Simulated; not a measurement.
Program: an electronic-structure code.

input.yaml

```yaml
crystal:
  periodic: [false, false, false]
  atoms:
    - { symbol: C, position_ang: [-0.141518, 1.274466, -0.119279] }
    - { symbol: B, position_ang: [0.474054, -0.148698, -0.317877] }
    - { symbol: B, position_ang: [-0.079572, -1.545352, 0.463486] }
    - { symbol: F, position_ang: [-1.059559, -2.287437, -0.026479] }
    - { symbol: H, position_ang: [-0.798914, 1.399691, -0.996789] }
    - { symbol: H, position_ang: [-0.768582, 1.406899, 0.764902] }
    - { symbol: H, position_ang: [0.58782, 2.086598, -0.182121] }
    - { symbol: H, position_ang: [1.393672, -0.252743, -1.092686] }
    - { symbol: H, position_ang: [0.392598, -1.933414, 1.506853] }
magnetization:
  spin_polarized: true
basis:
  gaussian: { orbitals: def2-SVP }
hamiltonian:
  xc: { name: BHLYP }
  dispersion: d4
neb:
  order_check: false
  images: 7
  f_tol: 0.03
  max_iterations: 8
  final_atoms:
    - { symbol: C, position_ang: [0.07944191, 1.6769544, -0.21872412] }
    - { symbol: B, position_ang: [0.02248401, 0.29742762, -0.02548501] }
    - { symbol: B, position_ang: [-0.07158915, -1.41621811, 0.17658507] }
    - { symbol: F, position_ang: [-0.67166752, -2.14030145, -0.75988835] }
    - { symbol: H, position_ang: [-0.85803952, -0.38392808, 0.62060309] }
    - { symbol: H, position_ang: [-0.69445159, 2.34548737, 0.14457153] }
    - { symbol: H, position_ang: [0.90418814, 2.15705134, -0.73539343] }
    - { symbol: H, position_ang: [0.89617089, -0.5933125, -0.34252601] }
    - { symbol: H, position_ang: [0.39346181, -1.9431506, 1.14026723] }
  initial_path:
    images:
      - { positions_ang: [[-0.141518, 1.274466, -0.119279], [0.474054, -0.148698, -0.317877], [-0.079572, -1.545352, 0.463486], [-1.059559, -2.287437, -0.026479], [-0.798914, 1.399691, -0.996789], [-0.768582, 1.406899, 0.764902], [0.58782, 2.086598, -0.182121], [1.393672, -0.252743, -1.092686], [0.392598, -1.933414, 1.506853]] }
      - { positions_ang: [[-0.12215095, 1.31015588, -0.12012213], [0.47667526, -0.12162613, -0.33014347], [-0.09316181, -1.50640496, 0.44025811], [-1.07526553, -2.24523962, -0.0517908], [-0.81465218, 1.140959, -0.92790304], [-0.74991327, 1.43811708, 0.76262949], [0.62127112, 2.10729344, -0.15745215], [1.3944178, -0.21960519, -1.09613322], [0.36277857, -1.90363951, 1.48066721]] }
      - { positions_ang: [[-0.1027839, 1.34584576, -0.12096526], [0.47929651, -0.09455426, -0.34240994], [-0.10675161, -1.46745792, 0.41703022], [-1.09097207, -2.20304224, -0.07710261], [-0.83039037, 0.882227, -0.85901708], [-0.73124454, 1.46933516, 0.76035697], [0.65472223, 2.12798889, -0.1327833], [1.3951636, -0.18646737, -1.09958043], [0.33295914, -1.87386502, 1.45448143]] }
      - { positions_ang: [[-0.08341685, 1.38153564, -0.12180838], [0.48191777, -0.06748239, -0.35467641], [-0.12034142, -1.42851088, 0.39380233], [-1.1066786, -2.16084486, -0.10241441], [-0.84612855, 0.623495, -0.79013112], [-0.71257581, 1.50055324, 0.75808446], [0.68817335, 2.14868433, -0.10811445], [1.3959094, -0.15332956, -1.10302765], [0.30313971, -1.84409053, 1.42829564]] }
      - { positions_ang: [[-0.0640498, 1.41722552, -0.12265151], [0.48453903, -0.04041052, -0.36694288], [-0.13393123, -1.38956384, 0.37057444], [-1.12238513, -2.11864748, -0.12772622], [-0.86186673, 0.364763, -0.72124516], [-0.69390709, 1.53177132, 0.75581194], [0.72162446, 2.16937978, -0.0834456], [1.3966552, -0.12019174, -1.10647486], [0.27332029, -1.81431604, 1.40210985]] }
      - { positions_ang: [[-0.02817687, 1.48215774, -0.14666966], [0.36902527, 0.04404901, -0.28157841], [-0.11834571, -1.39622741, 0.3220771], [-1.00970573, -2.12406097, -0.28576675], [-0.86090993, 0.17759023, -0.3857831], [-0.69404321, 1.73520033, 0.60300184], [0.76726538, 2.16629767, -0.24643256], [1.27153412, -0.23847193, -0.91548765], [0.30335567, -1.84652468, 1.33664919]] }
      - { positions_ang: [[0.00769606, 1.54708996, -0.17068781], [0.25351152, 0.12850855, -0.19621395], [-0.10276019, -1.40289098, 0.27357976], [-0.89702632, -2.12947446, -0.44380728], [-0.85995312, -0.00958254, -0.05032104], [-0.69417934, 1.93862935, 0.45019173], [0.8129063, 2.16321556, -0.40941951], [1.14641305, -0.35675212, -0.72450044], [0.33339105, -1.87873332, 1.27118854]] }
      - { positions_ang: [[0.04356898, 1.61202218, -0.19470597], [0.13799776, 0.21296808, -0.11084948], [-0.08717467, -1.40955454, 0.22508242], [-0.78434692, -2.13488795, -0.60184781], [-0.85899632, -0.19675531, 0.28514102], [-0.69431547, 2.14205836, 0.29738163], [0.85854722, 2.16013345, -0.57240647], [1.02129197, -0.47503231, -0.53351322], [0.36342643, -1.91094196, 1.20572788]] }
      - { positions_ang: [[0.07944191, 1.6769544, -0.21872412], [0.02248401, 0.29742762, -0.02548501], [-0.07158915, -1.41621811, 0.17658507], [-0.67166752, -2.14030145, -0.75988835], [-0.85803952, -0.38392808, 0.62060309], [-0.69445159, 2.34548737, 0.14457153], [0.90418814, 2.15705134, -0.73539343], [0.89617089, -0.5933125, -0.34252601], [0.39346181, -1.9431506, 1.14026723]] }
  spring: -5.0
```

Command:

```bash
$ dft run input.yaml --threads 2 --pin off --max-ram 3072MiB --backend cpu --events-out ev --progress --plain --runs-dir out
```

Question: Does this input run?

Answer: The input was rejected before any iteration.

```
Error: invalid value for `neb.spring`: must be finite and > 0; got -5 eV/Å²
```

Timing: the BHLYP-D4/def2-SVP path search behind this (9 atoms in its input) lasted 0.02 s of wall time on 2 threads of Arm Neoverse V2. The host was shared, so the time is rough. The program was a development build.
